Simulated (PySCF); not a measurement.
GeCl(NCO)3, C₃ClGeN₃O₃.
Bonds: Ge1–Cl2, Ge1–N3, Ge1–N6, Ge1–N9, N3–C4, C4–O5, N6–C7, C7–O8, N9–C10, C10–O11.

Method used: PBE0-D3(BJ)/def2-SVP geometry optimisation, gas phase in PySCF.

List the bond lengths, angles and torsions at this level.

```
                  bond  length (pm)
               Ge1–Cl2        213.6
Ge1–N3, Ge1–N6, Ge1–N9        178.4
  N3–C4, N6–C7, N9–C10        120.6
 C4–O5, C7–O8, C10–O11        116.2
```

Bonds in one row agree within 1 pm and their mean is given. A selection of angles:
```
     angle  degrees
Cl2–Ge1–N3    110.4
Cl2–Ge1–N6    110.5
 N3–Ge1–N6    108.5
 N3–Ge1–N9    108.7
 Ge1–N3–C4    150.1
  N3–C4–O5    176.9
 Ge1–N6–C7    148.4
```

Dihedral angles: Cl2–Ge1–N3–C4 2° (synperiplanar); Cl2–Ge1–N6–C7 6° (synperiplanar); Cl2–Ge1–N9–C10 -5° (synperiplanar).

All 3 C–N bonds measure 1.206 Å. Ge1 (germanium bonded to Cl and 3 N) is tetrahedral (angles from 108.0° to 110.6°). All 3 C–O bonds measure 1.162 Å. All 3 Ge–N bonds measure 1.784 to 1.785 Å.

Point group: near C3v, missed by 0.17 Å at most; the miss may be what the optimiser left on a soft mode (Cs holds within 0.08 Å). Stationary, but not proved a minimum. The numbers are those of one conformer.

Timing: the PBE0-D3(BJ)/def2-SVP geometry optimisation behind this (11 atoms in its input) took 14 min of wall time on one thread of Intel Xeon at 2.5 GHz, with a peak memory of 0.81 GiB. The host was shared with other jobs.
